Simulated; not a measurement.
Cn, configuration [Rn] 5f14 6d10 7s2 (a chosen configuration; the ground configuration is not known). All-electron calculation, scalar-relativistic Kohn-Sham, LDA (Slater exchange, Perdew-Wang correlation), spin-polarised, spherical densities, point nucleus. Program: a radial shooting solver on a logarithmic mesh with Libxc functionals.

Local quantities along the radius. ELF = 1/(1 + alpha^2) is the electron localisation function; alpha = (tau - tau_W)/tau_unif compares the Pauli kinetic energy density with that of the uniform gas (summed over spins). tau is taken from the large components.

r (bohr),ELF,alpha
0.0004473,1.000,0.009081
0.000626,1.000,0.01156
0.000869,1.000,0.01507
0.001216,1.000,0.02060
0.001688,0.999,0.02956
0.002362,0.998,0.04613
0.003305,0.994,0.07968
0.004588,0.977,0.1535
0.006421,0.895,0.3433
0.008985,0.607,0.8052
0.01247,0.343,1.383
0.01745,0.436,1.138
0.02423,0.701,0.6526
0.0339,0.729,0.6097
0.04744,0.427,1.159
0.06586,0.430,1.152
0.09216,0.694,0.6647
0.129,0.436,1.138
0.179,0.480,1.040
0.2505,0.690,0.6707
0.3478,0.308,1.498
0.4866,0.605,0.8082
0.681,0.545,0.9136
0.9453,0.450,1.105
1.323,0.551,0.9032
1.836,0.512,0.9753
2.57,0.436,1.138
3.596,0.222,1.870
4.992,0.033,5.455
6.985,0.001,35.85

On this mesh the ELF has minima near r = 0.015, 0.056, 0.15, 0.35, 0.95 bohr, which separate the shells, and maxima near 0.029 (0.76), 0.092 (0.69), 0.25 (0.69), 0.58 (0.64), 1.3 (0.55).

Run time: the run behind this needed 0.48 s on one thread (processor not recorded).
